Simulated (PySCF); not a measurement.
Isomers of C6H6F2, one GFN2-xTB conformer each. Single-point energies are computed at CAM-B3LYP/def2-SVPD (PySCF, gas phase, no added dispersion term), electronic only.

Question: Rank them by CAM-B3LYP/def2-SVPD energy, lowest first (kcal/mol).
A. `[F:1][C:2]1=[C:3]([F:4])[CH2:5][CH2:6][CH:7]=[CH:8]1` with C2–C3–C5–C6 30°, C3–C5–C6–C7 -42°, C5–C6–C7–C8 31°, F1–C2–C8–C7 167°
B. `CC1=CC=CC1(F)F`
C. `C[C@@H]1C(F)=C/C1=C\F`
D. `[CH2:1]=[CH:2][C@@H:3]1[CH:4]=[C:5]([F:6])[C@H:7]1[F:8]` with C1–C2–C3–C4 -134°
E. `C[C@H]1C(F)=C/C1=C/F`
F. `FC1(F)C=C[C@@H]2C[C@@H]21`
G. `C/C(F)=C1/C=C(F)C1`

Answer: B (0.0), A (1.5), F (2.4), G (25.3), C (29.6), E (29.8), D (32.1).

As drawn, the lowest has two fluorines on one carbon, which the highest lacks; the highest has a four-membered ring, which the lowest lacks. Neighbours under 2.5 kcal/mol apart (CC1=CC=CC1(F)F and FC1=C(F)CCC=C1; FC1=C(F)CCC=C1 and FC1(F)C=C[C@@H]2C[C@@H]21; C[C@@H]1C(F)=C/C1=C\F and C[C@H]1C(F)=C/C1=C/F; C[C@H]1C(F)=C/C1=C/F and C=C[C@@H]1C=C(F)[C@H]1F) can change places with a better method, another conformer or zero-point energy. C[C@@H]1C(F)=C/C1=C\F and C[C@H]1C(F)=C/C1=C/F are stereoisomers, 0.2 kcal/mol apart in the conformers taken. GFN2-xTB itself gives, in the same order: 2.8, 0.1, 0.0, 21.0, 24.4, 24.1, 32.5. GFN2-xTB puts FC1(F)C=C[C@@H]2C[C@@H]21 lowest instead; measured from each level's own lowest isomer, the values differ by up to 5.7 kcal/mol (C[C@H]1C(F)=C/C1=C/F: 24.1 against 29.8).

Which frontier levels, dipoles and rotational constants go with these structures?

```
                   SMILES  HOMO (eV, CAM-B3LYP/def2-SVPD)  LUMO (eV)  dipole (D)      A, B, C (MHz)
           CC1=CC=CC1(F)F                           -8.06      -0.63        2.52   2606, 2453, 1641
           FC1=C(F)CCC=C1                           -7.71       0.12        3.30   2961, 2110, 1271
FC1(F)C=C[C@@H]2C[C@@H]21                           -8.98       0.56        3.18   3506, 2054, 1790
       C/C(F)=C1/C=C(F)C1                           -7.72       0.74        1.89  5553, 1096, 925.8
    C[C@@H]1C(F)=C/C1=C\F                           -7.98       0.56        1.64   3888, 1288, 1012
     C[C@H]1C(F)=C/C1=C/F                           -7.93       0.65        0.77   4268, 1314, 1056
  C=C[C@@H]1C=C(F)[C@H]1F                           -9.12       0.56        2.48   3804, 1336, 1074
```

As an exercise, what shares would exp(−E/RT) give at 500 K from these electronic energies alone (no entropy, no degeneracies)?

RT = 0.994 kcal/mol: CC1=CC=CC1(F)F 76.4 %, FC1=C(F)CCC=C1 16.5 %, FC1(F)C=C[C@@H]2C[C@@H]21 7.1 %, C/C(F)=C1/C=C(F)C1 under 0.1 %, C[C@@H]1C(F)=C/C1=C\F under 0.1 %, C[C@H]1C(F)=C/C1=C/F under 0.1 %, C=C[C@@H]1C=C(F)[C@H]1F under 0.1 %.

Timing: 7 timed runs behind this (TDDFT CAM-B3LYP/def2-SVPD; inputs of 14 atoms) took 41 to 82 s of wall time each (median 44 s), on one thread of various Arm Neoverse processors. The hosts were shared with other jobs, which can slow a run.
